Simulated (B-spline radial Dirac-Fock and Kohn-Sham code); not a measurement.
## Bk⁷⁺: N7-O45O45 lines in intermediate coupling

System: the Bk⁷⁺ ion in the configuration [Rn] 5f4.

Input of the calculation (task.json; shells as n, l, electrons):

```json
{"items": [{
  "Z": 97,
  "q": 7,
  "cfg": [[1, 0, 2], [2, 0, 2], [2, 1, 6], [3, 0, 2], [3, 1, 6], [3, 2, 10], [4, 0, 2], [4, 1, 6], [4, 2, 10], [4, 3, 14], [5, 0, 2], [5, 1, 6], [5, 2, 10], [5, 3, 4], [6, 0, 2], [6, 1, 6]],
  "A": 247,
  "rrms": 5.8153,
  "do": ["binding", "quiet", "double"]
}]}
```

Run with: `python xray_run.py task.json out`

Calculated with a radial B-spline solver, using multi-electron Dirac-Fock with separately optimised hole states, Breit and Lamb-shift corrections added in first order. The two-hole levels come from diagonalising the Coulomb interaction among the jj configurations; intensities are independent-particle Coulomb rates. Kinetic energies are from the vacuum level. Correlation and solid-state effects are left out. Open outer shells are spectators and are not coupled to the holes.

| kinetic energy (eV) | J | leading jj holes (weight) | leading LS term (weight) |
| --- | --- | --- | --- |
| 93.26 | 0 | O4O4 (0.97) | ¹S0 (0.56) |
| 99.27 | 2 | O4O4 (0.99) | ³F2 (0.57) |
| 109.1 | 4 | O4O5 (0.99) | ¹G4 (0.88) |
| 109.6 | 1 | O4O5 (1.00) | ³P1 (1.00) |
| 110.6 | 2 | O4O5 (0.99) | ³P2 (0.51) |
| 112.8 | 3 | O4O5 (1.00) | ³F3 (1.00) |
| 118.0 | 0 | O5O5 (0.97) | ³P0 (0.56) |
| 122.5 | 2 | O5O5 (1.00) | ¹D2 (0.49) |
| 124.6 | 4 | O5O5 (0.99) | ³F4 (0.88) |

The intensity is shared as follows: 109.1 eV 51.0 %, 124.6 eV 20.7 %, 122.5 eV 8.9 %, 112.8 eV 6.7 %, 110.6 eV 4.4 %, 93.26 eV 3.7 %, 99.27 eV 3.0 %, 118.0 eV 1.5 %, 109.6 eV 0.1 %.

The strongest line, by its leading LS label ¹G4, lies at 109.1 eV. The mean weight of the leading component is 0.99 in jj and 0.72 in LS coupling, so jj labels describe these levels better.

Run: 54 s of CPU time on 1 thread of Neoverse-V2 (shared host), peak memory 0.62 GiB.
